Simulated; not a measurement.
Values are calculated unless marked as measured or tabulated.
Removal energies from the nobelium ion No8+, [Rn] 5f(5/2: 6, 7/2: 2), by Delta-SCF beside the eigenvalue of the level emptied. Level of theory: Dirac Kohn-Sham, BLYP, spin-unpolarised, spherical densities, finite nucleus; Fermi nuclear charge, rms radius of each element as measured or else 0.836 A^(1/3) + 0.57 fm (a radial shooting solver on a logarithmic mesh with Libxc functionals). Sub-shells are occupied by j as written (lower j first in brackets).

removed from                         final configuration  Delta-SCF (eV)  -eigenvalue (eV)
6p3/2         [Hg] 5f(5/2: 6, 7/2: 2) 6p(1/2: 2, 3/2: 3)          139.12            131.05
5f7/2                            [Rn] 5f(5/2: 6, 7/2: 1)          142.87            131.79
5f5/2                            [Rn] 5f(5/2: 5, 7/2: 2)          146.11            134.89
6p1/2         [Hg] 5f(5/2: 6, 7/2: 2) 6p(1/2: 1, 3/2: 4)          164.22            155.22

Cost: 5 timed runs behind this took 0.19 to 0.2 s of wall time each (median 0.2 s), on one thread (processor not recorded).
